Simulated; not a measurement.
Relative stability

The two ends of one reaction step of CH9NSSi, singlet (PBE0-D4/def2-TZVP).

A:

```json
{"atom": "Si1", "x (Å)": "-1.4964", "y (Å)": "-0.7675", "z (Å)": "-0.3394"}
{"atom": "S2", "x (Å)": "-0.4964", "y (Å)": "-1.4862", "z (Å)": "1.4159"}
{"atom": "H3", "x (Å)": "-1.0000", "y (Å)": "-1.3559", "z (Å)": "-1.6073"}
{"atom": "H4", "x (Å)": "-2.8933", "y (Å)": "-1.2789", "z (Å)": "-0.1740"}
{"atom": "H5", "x (Å)": "-1.6170", "y (Å)": "0.7092", "z (Å)": "-0.4214"}
{"atom": "H6", "x (Å)": "1.7108", "y (Å)": "-0.5604", "z (Å)": "-0.4059"}
{"atom": "N7", "x (Å)": "1.0178", "y (Å)": "0.1616", "z (Å)": "-0.5616"}
{"atom": "C8", "x (Å)": "1.2907", "y (Å)": "1.3357", "z (Å)": "0.2547"}
{"atom": "H9", "x (Å)": "-1.5794", "y (Å)": "-2.0867", "z (Å)": "1.9349"}
{"atom": "H10", "x (Å)": "1.0436", "y (Å)": "0.3904", "z (Å)": "-1.5476"}
{"atom": "H11", "x (Å)": "0.4977", "y (Å)": "2.0700", "z (Å)": "0.1002"}
{"atom": "H12", "x (Å)": "2.2527", "y (Å)": "1.8177", "z (Å)": "0.0439"}
{"atom": "H13", "x (Å)": "1.2693", "y (Å)": "1.0511", "z (Å)": "1.3075"}
```

B:

```json
{"atom": "Si1", "x (Å)": "-1.2890", "y (Å)": "0.0138", "z (Å)": "-1.0545"}
{"atom": "S2", "x (Å)": "1.0416", "y (Å)": "-2.3827", "z (Å)": "1.6083"}
{"atom": "H3", "x (Å)": "-1.3633", "y (Å)": "-1.1227", "z (Å)": "-2.0055"}
{"atom": "H4", "x (Å)": "-2.0398", "y (Å)": "-0.2831", "z (Å)": "0.1940"}
{"atom": "H5", "x (Å)": "-1.9241", "y (Å)": "1.2110", "z (Å)": "-1.6819"}
{"atom": "H6", "x (Å)": "0.7665", "y (Å)": "-1.4617", "z (Å)": "0.6517"}
{"atom": "N7", "x (Å)": "0.3736", "y (Å)": "0.2238", "z (Å)": "-0.6332"}
{"atom": "C8", "x (Å)": "0.7893", "y (Å)": "1.2566", "z (Å)": "0.3006"}
{"atom": "H9", "x (Å)": "-0.0852", "y (Å)": "-2.1042", "z (Å)": "2.2806"}
{"atom": "H10", "x (Å)": "1.0434", "y (Å)": "0.0737", "z (Å)": "-1.3733"}
{"atom": "H11", "x (Å)": "0.8268", "y (Å)": "2.2589", "z (Å)": "-0.1434"}
{"atom": "H12", "x (Å)": "1.7725", "y (Å)": "1.0258", "z (Å)": "0.7180"}
{"atom": "H13", "x (Å)": "0.0879", "y (Å)": "1.2909", "z (Å)": "1.1383"}
```

Program: an electronic-structure code. Basis: def2-TZVPP. Cores are frozen in the correlated methods. B3LYP uses VWN-RPA correlation.

(1) Which structure is lower at CCSD(T), and by how much? (An estimate is asked for; the value comes from the calculation.)

The T1 diagnostic stays at or below 0.011.

Answers

(1) Computed: A, by 0.171 eV (electronic energy, against the other). By their contacts, A is a complex of SiH₄S ([SiH3][SH]) + CH₅N ([CH3][NH2]) and B is a complex of CH₇NSi ([CH3][NH][SiH3]) + H₂S.

All methods give the same order:

```json
{"method": "SPW92", "E(B) − E(A) (eV)": "0.274"}
{"method": "PBE-D4", "E(B) − E(A) (eV)": "0.264"}
{"method": "BLYP-D4", "E(B) − E(A) (eV)": "0.157"}
{"method": "r2SCAN-D4", "E(B) − E(A) (eV)": "0.231"}
{"method": "B97M-V", "E(B) − E(A) (eV)": "0.233"}
{"method": "PBE0-D4", "E(B) − E(A) (eV)": "0.263"}
{"method": "B3LYP-D4", "E(B) − E(A) (eV)": "0.160"}
{"method": "r2SCAN0-D4", "E(B) − E(A) (eV)": "0.237"}
{"method": "BHLYP-D4", "E(B) − E(A) (eV)": "0.165"}
{"method": "CAM-B3LYP-D4", "E(B) − E(A) (eV)": "0.124"}
{"method": "wB97X-V", "E(B) − E(A) (eV)": "0.205"}
{"method": "wB97M-V", "E(B) − E(A) (eV)": "0.228"}
{"method": "B2PLYP", "E(B) − E(A) (eV)": "0.139"}
{"method": "PBE-QIDH", "E(B) − E(A) (eV)": "0.235"}
{"method": "RPA on PBE", "E(B) − E(A) (eV)": "0.137"}
{"method": "HF", "E(B) − E(A) (eV)": "0.061"}
{"method": "MP2", "E(B) − E(A) (eV)": "0.185"}
{"method": "CCSD", "E(B) − E(A) (eV)": "0.150"}
{"method": "CCSD(T)", "E(B) − E(A) (eV)": "0.171"}
```

Labels in which every atom is bracketed show which atoms are joined, not bond orders.

For scale, one of the runs: CCSD(T)/def2-TZVPP, 272 basis functions, launched by `dft run in.yaml --threads 8 --pin off --events-out ev --progress --plain --max-ram 19148MiB`. Time: 58 s of wall clock on 8 CPU threads of an AMD EPYC 7R43; the host was shared. Peak host memory: 6.9 GiB.
